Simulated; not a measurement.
Values are calculated unless marked as measured or tabulated.
U+, 91 electrons, occupied as [Rn] 5f3 7s2. Code: a radial shooting solver on a logarithmic mesh with Libxc functionals. Model: Dirac Kohn-Sham, LDA (Slater exchange, Perdew-Wang correlation), spin-unpolarised, spherical densities, finite nucleus; open shells fill j = l - 1/2 first; Fermi nuclear charge, rms radius 5.8571 fm.

Unscreened Slater integrals over Kohn-Sham orbitals (hartree). Large and small components are both included. Empty in this configuration: 5f7/2.

\begin{tabular}{lr}
integral & value \\ \hline
F0(7s1/2,7s1/2) & 0.24485 \\
F0(7s1/2,5f5/2) & 0.30502 \\
G3(7s1/2,5f5/2) & 0.023695 \\
F0(7s1/2,6p3/2) & 0.29586 \\
G1(7s1/2,6p3/2) & 0.036330 \\
F0(7s1/2,6p1/2) & 0.30102 \\
G1(7s1/2,6p1/2) & 0.021906 \\
F0(7s1/2,5f7/2) & 0.30398 \\
G3(7s1/2,5f7/2) & 0.025298 \\
F0(5f5/2,5f5/2) & 0.63357 \\
F2(5f5/2,5f5/2) & 0.30858 \\
F4(5f5/2,5f5/2) & 0.19890 \\
F0(5f5/2,6p3/2) & 0.52859 \\
F2(5f5/2,6p3/2) & 0.23974 \\
G2(5f5/2,6p3/2) & 0.16899 \\
G4(5f5/2,6p3/2) & 0.12275 \\
F0(5f5/2,6p1/2) & 0.57747 \\
G2(5f5/2,6p1/2) & 0.21618 \\
F0(5f5/2,5f7/2) & 0.62431 \\
F2(5f5/2,5f7/2) & 0.30344 \\
F4(5f5/2,5f7/2) & 0.19539 \\
G2(5f5/2,5f7/2) & 0.30313 \\
G4(5f5/2,5f7/2) & 0.19523 \\
G6(5f5/2,5f7/2) & 0.14231 \\
F0(6p3/2,6p3/2) & 0.47886 \\
F2(6p3/2,6p3/2) & 0.26143 \\
F0(6p3/2,6p1/2) & 0.50849 \\
G2(6p3/2,6p1/2) & 0.26193 \\
F0(6p3/2,5f7/2) & 0.52357 \\
F2(6p3/2,5f7/2) & 0.24024 \\
G2(6p3/2,5f7/2) & 0.17342 \\
G4(6p3/2,5f7/2) & 0.12530 \\
F0(6p1/2,6p1/2) & 0.54707 \\
F0(6p1/2,5f7/2) & 0.57094 \\
G4(6p1/2,5f7/2) & 0.15556 \\
F0(5f7/2,5f7/2) & 0.61539 \\
F2(5f7/2,5f7/2) & 0.29871 \\
F4(5f7/2,5f7/2) & 0.19219 \\
F6(5f7/2,5f7/2) & 0.14003 \\
\end{tabular}

Time and hardware: the run behind this took 0.19 s (wall time) on one thread (processor not recorded).
